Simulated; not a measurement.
Ionisation ladder of plutonium, from Pu I to Pu XXII. Each ion is in the ground configuration listed by NIST, and IE = E(next ion) - E(this ion). All-electron calculation, scalar-relativistic Kohn-Sham, LDA (Slater exchange, VWN5 correlation), spin-polarised, spherical densities, finite nucleus; open shells are filled with parallel spins first (spin-orbit coupling, left out, can overturn this in heavy ions); Fermi nuclear charge, rms radius 5.8948 fm. Program: a radial shooting solver on a logarithmic mesh with Libxc functionals.

| species | configuration | IE, Delta-SCF (eV) | <r> HOMO (bohr) | IE, NIST (eV) | kind | error (eV) |
|---|---|---|---|---|---|---|
| Pu I | [Rn] 5f6 7s2 | 6.063 | 1.41 | 6.026 | exp. | +0.037 |
| Pu II | [Rn] 5f6 7s1 | 12.297 | 1.39 | 11.5 | semi-emp. | +0.797 |
| Pu III | [Rn] 5f6 | 22.973 | 1.37 | 21.1 | semi-emp. | +1.873 |
| Pu IV | [Rn] 5f5 | 36.951 | 1.28 | 35.0 | semi-emp. | +1.951 |
| Pu V | [Rn] 5f4 | 52.281 | 1.22 | 49 | theory | +3.281 |
| Pu VI | [Rn] 5f3 | 80.859 | 1.17 | 80 | theory | +0.859 |
| Pu VII | [Hg] 5f3 6p5 | 94.013 | 1.15 | 95 | theory | -0.987 |
| Pu VIII | [Hg] 5f3 6p4 | 107.35 | 1.13 | 109 | theory | -1.6 |
| Pu IX | [Hg] 5f3 6p3 | 125.63 | 1.11 | 124 | theory | +1.6 |
| Pu X | [Hg] 5f3 6p2 | 132.47 | 1.09 | 139 | theory | -6.5 |
| Pu XI | [Hg] 5f2 6p2 | 152.40 | 1.06 | 159 | theory | -6.6 |
| Pu XII | [Hg] 5f1 6p2 | 173.07 | 1.03 | 179 | theory | -5.9 |
| Pu XIII | [Hg] 6p2 | 191.91 | 1.40 | 200 | theory | -8.1 |
| Pu XIV | [Hg] 6p1 | 207.50 | 1.38 | 219 | theory | -11.5 |
| Pu XV | [Hg] | 263.80 | 1.22 | 258 | theory | +5.8 |
| Pu XVI | [Xe] 4f14 5d10 6s1 | 283.16 | 1.20 | 278 | theory | +5.2 |
| Pu XVII | [Xe] 4f14 5d10 | 394.64 | 0.795 | 389 | theory | +5.6 |
| Pu XVIII | [Xe] 4f14 5d9 | 422.15 | 0.786 | 416 | theory | +6.1 |
| Pu XIX | [Xe] 4f14 5d8 | 450.01 | 0.778 | 444 | theory | +6.0 |
| Pu XX | [Xe] 4f14 5d7 | 478.18 | 0.770 | 474 | theory | +4.2 |
| Pu XXI | [Xe] 4f14 5d6 | 506.62 | 0.762 | 503 | theory | +3.6 |
| Pu XXII | [Xe] 4f14 5d5 | 542.50 | 0.754 | 532 | theory | +10.5 |

Reference values: NIST Atomic Spectra Database (exp. = measured, semi-emp. = semi-empirical, theory = theoretical value adopted there). The ionisation energy per charge of the ion left behind rises most, in proportion, at Pu XVII ([Xe] 4f14 5d10), from 17.698 to 23.214 eV. Against the entries that are not theoretical the mean signed error is +5.5 % and the largest +8.9 %. Open shells are spherical and high-spin; term and fine-structure splittings are not resolved. Spin-orbit splitting is averaged out at the scalar-relativistic level.

Cost: 23 timed runs behind this needed 0.28 to 4.3 s of wall time each (median 0.33 s), on one thread (processor not recorded).
